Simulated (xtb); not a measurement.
xtb input:

```bash
xtb mol.xyz --gfn 1 --opt tight --chrg 0 --uhf 0
```
mol.xyz:
```
12

Cl    -0.19477399     0.86765626    -1.55739074
C     -0.30337156     0.04547374     0.05466540
Cl    -2.01233097     0.15812473     0.63518130
C      0.73382375     0.67083674     1.00756751
Si     1.92085478    -0.70793607     0.45160101
C      0.22824366    -1.39471216    -0.07996468
H      0.42505603     0.49963969     2.03995741
H      0.91577810     1.72947671     0.85657486
H      2.63238300    -1.44472524     1.52020345
H      2.85718893    -0.36408549    -0.63676410
H     -0.18918219    -2.00983231     0.71869525
H      0.03541847    -1.86723505    -1.03712993
```

Question: Which total energy does the run end on?

Answer: -19.91706 Eh (GFN1-xTB).
